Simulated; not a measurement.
Start from `O=C[SiH2][SiH2]F` and change one atom or group to get `C[SiH2]C=O`.

PBE0-D4/def2-TZVP geometries, multiplicity 1. Each molecule was computed in one conformer, which needn't be the lowest.

| property | `O=C[SiH2][SiH2]F` |
| --- | --- |
| size of the dipole moment (B3LYP/def2-TZVPP) / D | 1.86 |
| HOMO energy (ωB97M-V/def2-TZVPP) / eV | -9.61 |
| HOMO–LUMO gap (B3LYP/def2-TZVPP) / eV | 5.01 |
| HOMO–LUMO gap (ωB97M-V/def2-TZVPP) / eV | 10.05 |
| size of the dipole moment (ωB97M-V/def2-TZVPP) / D | 1.88 |
| LUMO energy (PBE0/def2-TZVPP) / eV | -1.85 |

Question: What does the change do to each property? (Best estimate.)

Answer: The calculation gave: 
| property | `C[SiH2]C=O` | shift |
| --- | --- | --- |
| size of the dipole moment (B3LYP/def2-TZVPP) / D | 1.93 | 0.07 |
| HOMO energy (ωB97M-V/def2-TZVPP) / eV | -9.26 | 0.35 |
| HOMO–LUMO gap (B3LYP/def2-TZVPP) / eV | 5.02 | 0.01 |
| HOMO–LUMO gap (ωB97M-V/def2-TZVPP) / eV | 10.11 | 0.06 |
| size of the dipole moment (ωB97M-V/def2-TZVPP) / D | 1.94 | 0.06 |
| LUMO energy (PBE0/def2-TZVPP) / eV | -1.45 | 0.40 |

Dipoles are sizes alone; their direction can turn.

B3LYP here is the variant with VWN-RPA as its local correlation; programs differ in this.

Positive LUMOs are unbound, so they and the gaps depend on the basis.

Wall-clock times of runs on species here (10 atoms): PBE0-D4/def2-TZVPP single point (2 runs), 2.8 to 3.4 s each on 2 to 4 threads; PBE0-D4/def2-TZVP vibrational analysis, 2.4 min on 2 threads. They ran on Arm Neoverse V1 or Arm Neoverse V2. The hosts were shared, so the times are rough. The program was a development build.
